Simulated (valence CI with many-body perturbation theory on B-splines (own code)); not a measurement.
## E1 line list for Rf⁷²⁺

Level of theory: configuration interaction combined with many-body perturbation theory (CI+MBPT): four valence electrons over a frozen Dirac-Fock core [Ar] 3d10, radial functions for each j: 11 s, 11 p, 10 d, 8 f, 5 g, 2 h, with the one-electron correlation potential Σ1, the two-electron term Σ2, the three-electron term Σ3, Breit, model QED; selected CI, second order for the rest, scaled by the run's own slope (own B-spline code, finite nucleus).

The last digits are not significant, and no measured levels were compared; by estimate large intervals hold to a few tenths of a per cent, small ones and those within an open d or f shell to about a per cent. Among the levels kept, up to 610 cm⁻¹ of a level comes from second order outside the variational space, and about a tenth of that is noise between levels of different J, which matters for small intervals.

Lines 51 to 100 of 571 in falling wavelength, among levels below 2241.2 eV, chosen from the strongest by gf and those to the six lowest levels. Wavelengths and rates use the calculated energies. Electric multipoles are in the length gauge, E1 and E2 with the static RPA response of the core. Weak lines are less certain than strong ones. Lines between different terms over intervals too small for the method are left out, as are lines whose strength nearly cancels. Where a level lies close to another of its J and parity, the split of strength between their lines is uncertain. The highest levels of a list are the least certain.

Levels are named by their leading jj configuration (3d3/2^4 stands for four electrons in 3d with j = 3/2), which in mixed levels can hold well under half, so a name can repeat and another be missing. Letters in brackets count levels of one name in rising energy.

| λ vac (Å) | Upper | Lower | A (s⁻¹) | S (a.u.) |
| --- | --- | --- | --- | --- |
| 64.68 | (4s 4p1/2^2 4f5/2) J=3 | (4s^2 4p1/2 4f5/2) J=3 | 5.14e+10 | 4.81e-02 |
| 64.22 | (4s 4p1/2 4p3/2 4f7/2) J=3 [d] | (4s^2 4p3/2 4f7/2) J=2 | 7.34e+10 | 6.71e-02 |
| 64.18 | (4p1/2^2 4p3/2 4d5/2) J=1 | (4s 4p1/2 4p3/2 4d5/2) J=2 [c] | 9.60e+10 | 3.76e-02 |
| 63.94 | (4p1/2^2 4p3/2 4d5/2) J=2 | (4s 4p1/2 4p3/2 4d5/2) J=2 [b] | 5.92e+10 | 3.82e-02 |
| 63.75 | (4s 4p1/2^2 4d5/2) J=2 | (4s^2 4p1/2 4d5/2) J=3 | 9.15e+10 | 5.85e-02 |
| 63.73 | (4s 4p1/2^2 4d3/2) J=2 | (4s^2 4p1/2 4d3/2) J=2 | 6.10e+10 | 3.90e-02 |
| 63.48 | (4p1/2^2 4p3/2 4d5/2) J=1 | (4s 4p1/2 4p3/2 4d5/2) J=1 [c] | 6.57e+10 | 2.49e-02 |
| 63.42 | (4s 4p1/2 4p3/2 4f7/2) J=4 [c] | (4s^2 4p3/2 4f7/2) J=4 | 3.33e+10 | 3.78e-02 |
| 63.38 | (4s 4p1/2 4d3/2 4d5/2) J=3 [d] | (4s^2 4d3/2 4d5/2) J=4 | 3.90e+10 | 3.43e-02 |
| 63.32 | (4s 4p1/2 4p3/2 4d5/2) J=3 [d] | (4s^2 4p3/2 4d5/2) J=3 | 5.35e+10 | 4.70e-02 |
| 63.16 | (4s 4p1/2 4p3/2 4f7/2) J=3 [c] | (4s^2 4p3/2 4f7/2) J=4 | 6.73e+10 | 5.85e-02 |
| 63.14 | (4p1/2^2 4d3/2^2) J=2 | (4s 4p1/2 4d3/2^2) J=3 | 1.14e+11 | 7.08e-02 |
| 62.85 | (4s 4p1/2 4p3/2 4f7/2) J=4 [c] | (4s^2 4p3/2 4f7/2) J=3 | 2.91e+10 | 3.21e-02 |
| 62.77 | (4s 4p1/2 4p3/2 4d5/2) J=4 [b] | (4s^2 4p3/2 4d5/2) J=4 | 3.17e+10 | 3.48e-02 |
| 62.60 | (4s 4p1/2 4p3/2 4f7/2) J=5 [c] | (4s^2 4p3/2 4f7/2) J=5 | 5.50e+10 | 7.33e-02 |
| 62.43 | (4s 4p1/2 4p3/2 4d5/2) J=2 [d] | (4s^2 4p3/2 4d5/2) J=3 | 7.10e+10 | 4.26e-02 |
| 62.18 | (4s 4p1/2 4p3/2 4f5/2) J=3 [d] | (4s^2 4p3/2 4f5/2) J=4 | 6.84e+10 | 5.68e-02 |
| 62.16 | (4s 4p1/2 4p3/2 4f5/2) J=2 [c] | (4s^2 4p3/2 4f5/2) J=3 | 4.21e+10 | 2.50e-02 |
| 62.02 | (4s 4p1/2 4p3/2 4f7/2) J=4 [d] | (4s^2 4p3/2 4f7/2) J=5 | 6.38e+10 | 6.76e-02 |
| 62.02 | (4p1/2^2 4p3/2 4d5/2) J=2 | (4s 4p1/2 4p3/2 4d5/2) J=3 [b] | 7.27e+10 | 4.28e-02 |
| 61.99 | (4p1/2^2 4p3/2 4d5/2) J=3 | (4s 4p1/2 4p3/2 4d5/2) J=4 [c] | 6.41e+10 | 5.28e-02 |
| 61.46 | (4s 4p1/2^2 4p3/2) J=1 | (4s^2 4p1/2 4p3/2) J=2 | 1.13e+11 | 3.87e-02 |
| 60.94 | (4s 4p1/2 4p3/2^2) J=2 [b] | (4s^2 4p3/2^2) J=2 | 6.63e+10 | 3.70e-02 |
| 60.64 | (4s 4p1/2 4p3/2 4d5/2) J=3 [c] | (4s^2 4p3/2 4d5/2) J=4 | 7.10e+10 | 5.47e-02 |
| 59.96 | (4p1/2^2 4p3/2 4d5/2) J=2 | (4s 4p1/2 4p3/2 4d5/2) J=3 [a] | 4.96e+10 | 2.64e-02 |
| 59.76 | (4s 4p1/2 4p3/2 4d5/2) J=4 [c] | (4s^2 4p3/2 4d5/2) J=4 | 3.04e+10 | 2.88e-02 |
| 59.73 | (4p1/2^2 4p3/2^2) J=2 | (4s 4p1/2 4p3/2^2) J=3 | 1.30e+11 | 6.86e-02 |
| 59.55 | (4p1/2^2 4p3/2 4d5/2) J=4 | (4s 4p1/2 4p3/2 4d5/2) J=5 | 1.30e+11 | 1.22e-01 |
| 59.54 | (4s 4p1/2 4p3/2 4d3/2) J=2 [d] | (4s^2 4p3/2 4d3/2) J=3 | 7.96e+10 | 4.14e-02 |
| 59.54 | (4s 4p1/2^2 4p3/2) J=1 | (4s^2 4p1/2 4p3/2) J=1 | 3.38e+10 | 1.06e-02 |
| 59.06 | (4p1/2^2 4p3/2 4d5/2) J=3 | (4s 4p1/2 4p3/2 4d5/2) J=4 [b] | 5.75e+10 | 4.09e-02 |
| 58.85 | (4p1/2^2 4p3/2 4d3/2) J=3 | (4s 4p1/2 4p3/2 4d3/2) J=4 | 1.51e+11 | 1.06e-01 |
| 58.52 | (4p1/2^2 4d3/2^2) J=2 | (4s 4p1/2 4d3/2^2) J=2 [a] | 5.20e+10 | 2.57e-02 |
| 58.18 | (4p1/2^2 4p3/2 4d3/2) J=2 | (4s 4p1/2 4p3/2 4d3/2) J=3 [a] | 1.02e+11 | 4.94e-02 |
| 55.08 | (4p1/2^2 4p3/2 4d5/2) J=4 | (4s 4p1/2 4p3/2 4d5/2) J=4 [a] | 5.18e+10 | 3.85e-02 |
| 54.41 | (4p1/2^2 4p3/2 4d3/2) J=1 | (4s 4p1/2 4p3/2 4d3/2) J=2 [a] | 9.71e+10 | 2.31e-02 |
| 51.06 | (4s 4p1/2^2 4d3/2) J=1 | (4s 4p1/2^2 4p3/2) J=1 | 6.21e+10 | 1.22e-02 |
| 49.67 | (4s 4p1/2^2 4d3/2) J=2 | (4s 4p1/2^2 4p3/2) J=1 | 1.25e+10 | 3.76e-03 |
| 48.63 | (4p1/2^2 4p3/2 4d3/2) J=2 | (4p1/2^2 4p3/2^2) J=2 | 6.58e+10 | 1.87e-02 |
| 48.28 | (4s^2 4p1/2 4d3/2) J=2 | (4s^2 4p1/2 4p3/2) J=2 | 5.52e+10 | 1.53e-02 |
| 48.04 | (4s 4p1/2 4d3/2 4d5/2) J=4 [b] | (4s 4p1/2 4p3/2 4d5/2) J=4 [b] | 5.48e+10 | 2.70e-02 |
| 47.08 | (4s^2 4p1/2 4d3/2) J=2 | (4s^2 4p1/2 4p3/2) J=1 | 3.62e+09 | 9.33e-04 |
| 46.72 | (4s 4p1/2^2 4d3/2) J=1 | (4s 4p1/2^2 4p3/2) J=2 | 1.83e+10 | 2.76e-03 |
| 45.55 | (4s 4p1/2^2 4d3/2) J=2 | (4s 4p1/2^2 4p3/2) J=2 | 6.71e+10 | 1.56e-02 |
| 45.37 | (4s 4p1/2 4d3/2 4d5/2) J=5 | (4s 4p1/2 4p3/2 4d5/2) J=5 | 7.51e+10 | 3.81e-02 |
| 41.99 | (4s^2 4p1/2 4d3/2) J=1 | (4s^2 4p1/2 4p3/2) J=1 | 4.07e+10 | 4.46e-03 |
| 41.07 | (4s^2 4d3/2 4f7/2) J=5 | (4s^2 4p3/2 4f5/2) J=4 | 4.39e+10 | 1.65e-02 |
| 40.26 | (4s 4p1/2 4p3/2 4f7/2) J=3 [c] | (4s 4p1/2 4p3/2 4d5/2) J=2 [d] | 2.03e+11 | 4.57e-02 |
| 40.20 | (4s^2 4p3/2 4f7/2) J=3 | (4s^2 4p3/2 4d5/2) J=3 | 9.75e+10 | 2.19e-02 |
| 40.00 | (4s 4p1/2 4p3/2 4f7/2) J=4 [c] | (4s 4p1/2 4p3/2 4d5/2) J=3 [d] | 1.66e+11 | 4.71e-02 |

The calculation behind this took 2.5 min of wall time on one thread of Arm Neoverse V1. The host was shared with other jobs.
